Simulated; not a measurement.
Q: The polonium ion Po73+, 11 electrons, occupied as [Ne] 3s1 (the NIST ground configuration). Calculated with a radial shooting solver on a logarithmic mesh with Libxc functionals: non-relativistic Kohn-Sham, LDA (Slater exchange, Perdew-Wang correlation), spin-unpolarised, spherical densities, point nucleus; relativity is left out, which matters for an element this heavy. Some entries of the table are withheld. Estimate them.

orbital  occ.  eigenvalue (eV)  <r> (bohr)  r(max) (bohr)
1s          2        -89760.30         (1)        0.01196
2s          2              (2)     0.07452        0.06438
2p          6              (3)     0.06282        0.04980
3s          1        -8699.082      0.1727         0.1659

A: 
(1) 1s <r> (bohr): 0.01801
(2) 2s eigenvalue (eV): -20414.24
(3) 2p eigenvalue (eV): -20008.67

The calculation behind this took 0.03 s on one thread (processor not recorded).
